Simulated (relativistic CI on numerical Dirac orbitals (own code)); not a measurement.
One change at a time: Cf⁶¹⁺

Base calculation: Dirac-Coulomb-Breit CI, separate exchange-only KLI orbitals for each configuration, model QED, unscaled Slater integrals.

CI space (outside the closed core [Ar] 3d10): 4s2 4p6 4d, 4s2 4p6 4f, 4s2 4p5 4d2, 4s2 4p5 4d 4f, 4s 4p6 4d2, 4s 4p6 4d 4f, 4s2 4p6 5s, 4s2 4p6 5p, 4s2 4p6 5d, 4s2 4p5 4d 5s, 4p6 4d2 4f, 4s2 4p6 5f, 4s 4p6 4f 5s, 4s2 4p5 4d 5p, 4s2 4p6 5g, 4s2 4p5 4d 5d, 4s 4p6 4d 5s, 4p6 4d3, 4p5 4d4, 4p5 4d3 4f, 4p6 4d 4f2, 4p6 4f3, 4p5 4d2 4f2, 4p5 4d 4f3, 4p6 4f2 5s, 4s 4p6 4f2, 4s 4p5 4f3, 4s 4p6 4f 5p, 4s 4p5 4f2 5p, 4p6 4f2 5p. Double excitations out of closed p, d and f shells are left out; levels of such configurations are missing from the list, as are those of other unlisted configurations, and high levels can miss mixing partners. These lack a partner that the ground configuration has and come out too high: 4s2 4p5 4d 5s, 4s2 4p5 4d 5p, 4s2 4p5 4d 5d, 4s2 4p6 5d, 4s2 4p6 5f.

Variants: (1) valence Slater integrals scaled by 0.9; (2) QED terms removed; (3) configuration mixing switched off. Shifts of the energy above 4s2 4p6 4d 2D_3/2, in eV, for the lowest level and the first level of each name with at least 55 % of one term (blank where a level changes its place among those of its configuration and J or its character, or is not in the variant):

```tsv
Level	Base	Δ(1)	Δ(2)	Δ(3)
4s2 4p6 4d 2D_3/2	0.000	0.000	0.000	0.000
4s2 4p6 4d 2D_5/2	83.913	+0.009	-0.180	+0.026
4s2 4p5 4d2 4D°_1/2	246.547	+1.167	+0.893	-2.326
4s2 4p5 4d2 4G°_9/2	327.262	+1.064	+0.726	-1.923
4s2 4p5 4d2 2H°_11/2	334.135	+0.380	+0.726	-1.841
4s2 4p5 4d2 2G°_9/2	346.303	-0.839	+0.725	-2.180
4s2 4p5 4d2 2P°_1/2	373.939	-3.669	+0.732	-2.141
4s2 4p6 4f 2F°_7/2	399.226	+1.019	+0.087	+7.509
4s2 4p6 4f 2F°_5/2	400.883	-3.549	+0.282	-19.575
4s2 4p5 4d2 4G°_11/2	410.645	+0.920	+0.552	-1.837
4s2 4p5 4d 4f 4G_5/2	607.793	+2.596	+0.927	-2.263
4s2 4p5 4d 4f 4D_1/2	623.066	+1.120	+0.928	-2.062
```

At this charge energies of transitions that change n are usually good to better than 1 %, and those within a shell (Δn = 0) to a few per cent.

Ionisation energy from the two ground configurations alone: base 3997.61 eV. The NIST ASD value (theoretical) is 3998 eV.

LS names give the leading component of a level, which can be under half, so a name can repeat, a term be missing and a line seem to break the LS rules.

Timing: 4 timed runs behind this took 20 to 22 s of wall time each, on one thread of Arm Neoverse N1. The hosts were shared with other jobs, which can slow a run.
